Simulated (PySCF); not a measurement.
## Relativistic effects on the NMR shieldings of `C[N]=[W]([CH3])([CH3])=[N]C`, C$_{4}$H$_{12}$N$_{2}$W

Geometry:
```
atom   x (Å)   y (Å)   z (Å)
  W1  -0.461   0.008  -0.324
  N2  -0.533  -0.086   1.426
  C3  -0.073  -0.147   2.766
  H4   0.909   0.344   2.891
  H5  -0.784   0.354   3.445
  H6   0.028  -1.192   3.106
  N7   1.187   0.070  -0.919
  C8   2.605   0.092  -0.886
  H9   3.024  -0.843  -1.298
 H10   2.998   0.925  -1.495
 H11   2.996   0.212   0.140
 C12  -1.393   1.834  -0.899
 H13  -1.373   1.924  -2.000
 H14  -0.906   2.730  -0.482
 H15  -2.444   1.836  -0.558
 C16  -1.334  -1.775  -1.095
 H17  -2.380  -1.856  -0.752
 H18  -0.809  -2.693  -0.783
 H19  -1.319  -1.743  -2.200
```

Method: GIAO shieldings at PBE0/pcSseg-1 (x2c-TZVPall-2c with s functions decontracted on W), isolated molecule, Gaussian nuclear model, structure from PBE0-D3(BJ)/def2-SVP; PySCF 2.14 with density-fitted X2C routines.

Equivalent atoms are averaged.

Isotropic shieldings, scalar-relativistic X2C:
| atoms | σ (ppm) |
| --- | --- |
| W1 | -391 |
| N2/N7 | -112.5 |
| C3/C8 | 137.0 |
| C12/C16 | 164.2 |
| H4/H5/H6/H9/H10/H11 | 27.41 |
| H13/H14/H15/H17/H18/H19 | 30.48 |

**Question.** Give the shieldings of the two-component calculation and the changes.

**Answer.** 
```csv
atoms,place against the nearest atom past Zn,spin change,"σ, full (ppm)"
W1,itself,+3437,3046
N2/N7,bonded,-26.1,-138.7
C3/C8,2 bonds away,-3.2,133.8
C12/C16,bonded,-24.5,139.7
H4/H5/H6/H9/H10/H11,3 bonds away,-0.30,27.10
H13/H14/H15/H17/H18/H19,2 bonds away,-0.08,30.40
```

Spin change: spin–orbit X2C less spin-free X2C; at a heavy nucleus it also holds the spin-dependent field terms, which shield all compounds of the element alike (a few ppm at F already). Among H and C the largest spin change is at C12/C16 (bonded): deshielded by 24.5 ppm, so its chemical shift rises against a spin-free estimate.

**Question.** How much does spin–orbit coupling lower the total energy, and what happens to the HOMO–LUMO gap?

**Answer.** With screened-nuclear spin–orbit coupling the energy falls by 323.4 eV, nearly all of it in the cores of the heavy atoms; the gap goes from 5.52 to 5.46 eV.

Timing: of two timed runs behind this (inputs of 19 atoms), the shorter needed 2.9 min of wall time and the longer 11 min, on one thread of Arm Neoverse V2. The hosts were shared with other jobs, which can slow a run.
